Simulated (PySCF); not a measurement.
The PySCF input:
```python
from pyscf import gto, scf, dft

mol = gto.Mole()
mol.atom = '''
    Ge    0.046512   -0.032629    0.435581
    F     0.579375    1.201124   -0.759432
    F    -0.744751   -1.085110   -0.789300
'''
mol.basis = 'sto-3g'
mol.charge = 0
mol.spin = 0
mol.verbose = 4
mol.max_memory = 1800
mol.build()

mf = dft.RKS(mol)
mf.xc = 'pbe0'
mf = mf.density_fit(auxbasis='def2-universal-jkfit')
mf.kernel()
```

Problem. Estimate the Mulliken (on the basis functions themselves) charges in atom order that PySCF with DF-PBE0/STO-3G returns for this input.

Solution. Ge1 0.39, F2 -0.20, F3 -0.20

Problem. Estimate the HOMO energy that DF-PBE0/STO-3G returns for this input.

Solution. -3.69 eV
